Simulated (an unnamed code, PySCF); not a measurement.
Reaction R1 → P1, each structure at its B3LYP-D3(BJ)/def2-TZVP stationary point, reached from a drawn start; harmonic modes at that level show minima.
R1, BClH6OSi (SMILES BO[SiH3].Cl) (charge 0, multiplicity 1):
| atom | x (Å) | y (Å) | z (Å) |
|---|---|---|---|
| Si | -1.3521 | 0.2814 | 0.3128 |
| O | 0.2790 | 0.0234 | 0.0184 |
| B | 1.3973 | 0.5690 | 0.5563 |
| H | -1.9291 | -1.0057 | 0.7425 |
| H | -1.9605 | 0.7304 | -0.9532 |
| H | -1.4959 | 1.3077 | 1.3663 |
| H | 1.2976 | 1.4008 | 1.4101 |
| H | 2.4509 | 0.1898 | 0.1482 |
| Cl | 0.6900 | -2.2004 | -2.2636 |
| H | 0.6227 | -1.2963 | -1.3379 |
P1, BClH6OSi (SMILES BO.[SiH3]Cl) (charge 0, multiplicity 1):
```xyz
10

Si    -0.614     0.288     1.807
Cl     1.366    -0.324     1.602
H     -1.444    -0.569     0.943
H     -0.699     1.703     1.403
H     -0.975     0.118     3.226
O      1.052    -1.018    -1.656
B      0.239    -0.030    -2.073
H      1.303    -0.949    -0.724
H     -0.115     0.831    -1.315
H     -0.112    -0.049    -3.212
```

P less R. No zero-point or thermal terms. One arrangement of each flexible species, with no search for the lowest. No counterpoise correction.

Frozen-core correlation throughout. CBS(a, b) extrapolates the correlation energy as X⁻³ and adds the Hartree–Fock energy of set b.

Programs: unnamed code (Gaussian basis) for Hartree–Fock, density functionals and correlated methods; PySCF for the D3/D4 terms. No computed number here is a measurement.

PBE/def2-TZVPPD gives -4.18 kcal/mol for the reaction energy.

Question: How do the other levels lie against it? Give each less PBE: PBE-D3(BJ)/def2-TZVPPD, r2SCAN/def2-TZVPPD, PBE0/def2-TZVPPD, wB97M-V/def2-TZVPPD, B2PLYP/def2-TZVPPD, MP2/CBS(aug-cc-pV(T+d)Z, aug-cc-pV(Q+d)Z), MP2/CBS(aug-cc-pV(T+d)Z, aug-cc-pV(Q+d)Z) + ΔCCSD(T)/aug-cc-pV(T+d)Z.

Answer: PBE-D3(BJ)/def2-TZVPPD -0.08; r2SCAN/def2-TZVPPD 1.35; PBE0/def2-TZVPPD 0.45; wB97M-V/def2-TZVPPD 1.46; B2PLYP/def2-TZVPPD 2.95; MP2/CBS(aug-cc-pV(T+d)Z, aug-cc-pV(Q+d)Z) 2.33; MP2/CBS(aug-cc-pV(T+d)Z, aug-cc-pV(Q+d)Z) + ΔCCSD(T)/aug-cc-pV(T+d)Z 2.53 kcal/mol. 6 of 7 lie above PBE; the widest gap is to B2PLYP/def2-TZVPPD.

The unnamed code is a quantum-chemistry and plane-wave program.
